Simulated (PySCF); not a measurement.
## TeAt at B3LYP

Computed with B3LYP; Te cc-pVDZ-PP with ECP28, At cc-pVDZ-PP with ECP60; scalar-relativistic core potentials (PySCF 2.14).

| Item | Value |
| --- | --- |
| state | ²Π (doublet), unpaired electrons π ↑ |
| bond length | 2.798 Å |
| harmonic wavenumber | 178 cm⁻¹ |
| force constant | 1.51 mdyn/Å |
| rotational constant Be | 0.02683 cm⁻¹ |
| anharmonicity ωexe | 0.339 cm⁻¹ |
| vibration–rotation constant αe | 6.42e-05 cm⁻¹ |
| well depth De to Te + At | 1.88 eV |
| dissociation energy D0 | 1.87 eV |
| bond order (Mayer) | 1.26 |
| dipole moment (positive dipole means Te(−)At(+)) | 0.09 D |

These are scalar-relativistic numbers at best; spin–orbit coupling would shift them, the dissociation energy most. The state is the lowest determinant that a PBE0 search found; another state may lie lower at other levels.
